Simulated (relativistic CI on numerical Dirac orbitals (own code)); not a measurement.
Radial Dirac CI calculation of Cr X.

Command:

```sh
python run_levels.py task.json out
```

Input:

```
atom Cr  Z=24  charge=9  electrons=15
nucleus A=52  rms_radius_fm=3.6452
hamiltonian dirac-coulomb  breit=on  qed=on  c_scale=1
orbitals kli  potential=per-configuration
slater_scale 1
correlation none
mixing on
grid step=0.0125 r_max=10.3
scf mixing=2.5 start=green max_iterations=96 tolerance=2e-08 node_fill=0.05
configurations
  [Ne] 3s2 3p3
end
```

Output:

```
SCF 1: [Ne] 3s2 3p3
 iter      energy (Ha)   residual   last orbital (Ha)
    1     -1008.129370   2.51e+00    -12.97231
    2      -903.049492   6.00e+00     -4.29988
    3     -1019.813566   2.45e-01     -9.40460
    4     -1019.865511   2.24e-01     -9.15071
    5     -1019.938277   4.90e-02     -8.84712
    6     -1019.942806   2.47e-03     -8.74720
    7     -1019.942694   3.22e-03     -8.75787
    8     -1019.942769   3.73e-05     -8.75159
    9     -1019.942768   5.34e-07     -8.75167
   10     -1019.942768   1.43e-07     -8.75166
   11     -1019.942768   3.36e-09     -8.75166
orbital energies (Ha): 1s -224.6413  2s -33.1017  2p1/2 -29.4400  2p3/2 -29.1188  3s -9.8977  3p1/2 -8.8053  3p3/2 -8.7517
configuration averages (Ha): Dirac-Coulomb, Breit, QED
  3p3                          -1019.942768    0.351129    0.238347
levels: no., configuration, term, J, E (cm-1), weight
   1 3p3                    4S*  3/2              0.0  0.99
   2 3p3                    2D*  3/2          43134.4  0.94
   3 3p3                    2D*  5/2          45198.4  1.00
   4 3p3                    2P*  1/2          74863.3  1.00
   5 3p3                    2P*  3/2          77804.8  0.93
lowest total energy -1019.559393 Ha
end: converged
```

Against the reference input this run has: SCF mixing 2.5. The reference run ends at -1019.559393 Ha with Breit and QED terms. The iteration limit was 96 against 150. The change (SCF mixing 2.5) leaves the energy and the levels as they were.

Run time about 0.04 s of CPU on one thread of Neoverse-V2 (shared host).
